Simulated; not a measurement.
Values are calculated unless marked as measured or tabulated.
Po, configuration [Xe] 4f14 5d8 6s2 6p4 6d2 (not the ground configuration). Code: a radial shooting solver on a logarithmic mesh with Libxc functionals. Model: Dirac Kohn-Sham, RPBE, spin-unpolarised, spherical densities, point nucleus; open shells fill j = l - 1/2 first. Some entries of the table are withheld. Estimate them.

orbital,occ.,eigenvalue (eV),<1/r> (bohr^-1),r(max) (bohr)
1s1/2,2,-93136.82,105.4,(1)
2s1/2,2,-16809.89,26.16,(2)
2p1/2,2,-16154.69,(3),0.04041
2p3/2,4,-13697.86,(4),0.04836
3s1/2,2,-4093.937,9.582,0.1561
3p1/2,2,-3798.484,9.484,0.1452
3p3/2,4,-3246.420,8.026,0.1612
3d3/2,4,-2765.847,7.927,0.1250
3d5/2,6,-2649.306,7.608,0.1293
4s1/2,2,-966.9009,4.078,0.3500
4p1/2,2,-837.9642,(5),0.3472
4p3/2,4,-700.9915,(6),0.3793
4d3/2,4,-492.1900,3.270,0.3696
4d5/2,6,-466.6321,3.158,0.3792
4f5/2,6,-195.0617,2.838,0.3325
5s1/2,2,(7),1.729,0.7527
4f7/2,8,-189.0742,2.796,0.3369
5p1/2,2,-143.7503,1.612,0.7849
5p3/2,4,-116.0277,1.432,0.8583
5d3/2,4,-50.7870,1.183,0.9681
5d5/2,4,-47.0531,1.143,0.9948
6s1/2,2,-26.3795,0.6860,1.710
6p1/2,2,-15.2051,0.5844,(8)
6p3/2,2,-11.5586,0.5150,(9)
6d3/2,2,-1.0704,0.2537,3.572
6d5/2,0,-0.9421,0.2380,3.802

Answer. 
(1) 1s1/2 r(max) (bohr): 0.009467
(2) 2s1/2 r(max) (bohr): 0.05545
(3) 2p1/2 <1/r> (bohr^-1): 26.08
(4) 2p3/2 <1/r> (bohr^-1): 20.52
(5) 4p1/2 <1/r> (bohr^-1): 3.966
(6) 4p3/2 <1/r> (bohr^-1): 3.463
(7) 5s1/2 eigenvalue (eV): -189.4025
(8) 6p1/2 r(max) (bohr): 1.931
(9) 6p3/2 r(max) (bohr): 2.148

The calculation behind this took 0.2 s on one thread (processor not recorded).
